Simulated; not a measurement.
Reactions of Cl2F2H3NSi2 (`F[SiH2]N[Si](F)(Cl)Cl`).

Computed with an electronic-structure code on PBE0-D4/def2-TZVP structures; ΔE is electronic, products minus reactants. CBS: MP2 limit from def2 TZ/QZ plus the TZ coupled-cluster correction, frozen cores. This one scheme is used for every species. Each species was taken in one conformer, which may not be the lowest.

(1) Order these by ΔE at CCSD(T)/CBS, lowest first. (An estimate is asked.)
A. `F[SiH2]N[Si](F)(Cl)Cl` + `S[SiH2]Cl` → `F[Si](Cl)(Cl)S[SiH2]Cl` + `N[SiH2]F`
B. `F[SiH2]N[Si](F)(Cl)Cl` + `N[SiH2][SiH3]` → `N[Si](F)(Cl)Cl` + `F[SiH2]N[SiH2][SiH3]`
C. `F[SiH2]N[Si](F)(Cl)Cl` + `BF` → `F[Si](F)(Cl)Cl` + `BN[SiH2]F`
D. `F[SiH2]N[Si](F)(Cl)Cl` + `C[SiH2]C` → `C[SiH](C)[SiH2]F` + `N[Si](F)(Cl)Cl`
E. `F[SiH2]N[Si](F)(Cl)Cl` + `N#C[SiH](F)F` → `N#C[Si](F)(Cl)Cl` + `F[SiH2]N[SiH](F)F`

Largest T1 diagnostic: 0.013, for `BF`.

Answers

(1) C (-59.4 kJ/mol), B (-8.9 kJ/mol), E (+0.1 kJ/mol), A (+10.7 kJ/mol), D (+84.4 kJ/mol).

Wall-clock times of runs on species here: PBE0-D4/def2-TZVP vibrational analysis (12 runs), 2.1 s to 6.3 min each. They ran on 2 to 4 threads of various AMD EPYC and Arm Neoverse processors (where recorded), plus one NVIDIA H100 GPU for 2 of the runs. Some shared hosts and GPUs; development build.
